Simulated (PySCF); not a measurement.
**Finite-field polarisability of As²⁺ (arsenic, charge +2)**

[Ar] 3d10 4s2 4p1, 2P determinant. All numbers are calculated (PySCF 2.14, the spin-free X2C one-electron Hamiltonian (Gaussian nucleus), in ANO-RCC-VTZP (6s5p3d1f, 43 functions)). Frozen: [Ar] 3d10. Energy changes in a uniform field (μhartree):

```tsv
axis	F (au)	HF	MP2	CCSD	CCSD(T)
x	0.0043	-100.776	-98.830	-97.955	-97.903
x	0.0086	-403.122	-395.343	-391.837	-391.631
y	0.0043	-100.244	-98.770	-98.124	-98.112
y	0.0086	-401.078	-395.190	-392.605	-392.554
```

By symmetry the remaining axis equals x.

(1) Derive α along x at CCSD(T) from the two fields.

(2) And the mean polarisability at each level?

The basis has no added diffuse functions, which lowers α.

## Answers

(1) With ΔE = −αF²/2 − γF⁴/24, α = −(16 ΔE(F) − ΔE(2F))/(6F²) = 10.59 bohr³.

(2) The components xx, yy, zz at CCSD(T) are 10.59, 10.61, 10.59, the third axis being equal by symmetry to one of the two computed. Means: HF 10.88, MP2 10.69, CCSD 10.60, CCSD(T) 10.60 bohr³.
